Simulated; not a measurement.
System: N$_{2}$O$_{2}$, net charge 0, singlet state. 
Geometry from a B3LYP-D3(BJ)/def2-TZVP optimisation:
SMILES: N#[O+].[N-]=O
```xyz
4

N     -0.9993    -0.5840     0.0148
N      0.9802    -0.6155     0.0156
O     -1.2018     0.5440    -0.0138
O      1.2185     0.5056    -0.0128
```
Charge 0, spin multiplicity 1.

Basis-set convergence of Hartree-Fock and CCSD(T) correlation energies (hartree) with the program. Cores are frozen in the correlated levels unless marked. No spin-orbit coupling. No relativistic terms.

The Hartree-Fock reference is unstable (checked in the largest basis), which strains HF and MP2. 

```csv
basis,functions,E(HF),"E(corr, CCSD(T))",rough core time
cc-pVDZ,-,-258.43096,-0.75969,under 20 s
cc-pVTZ,120,-258.50208,-0.92939,under 20 s
cc-pVQZ,220,-258.52132,-0.98732,70 s
```

Extrapolating the two largest sets (X = 3 and 4) as X^-3: E(corr) = (64·(-0.98732) - 27·(-0.92939))/37 = -1.0296 Eh, an estimate of the basis-set limit. The largest set recovers 95.9 % of it, the smallest 73.8 %.
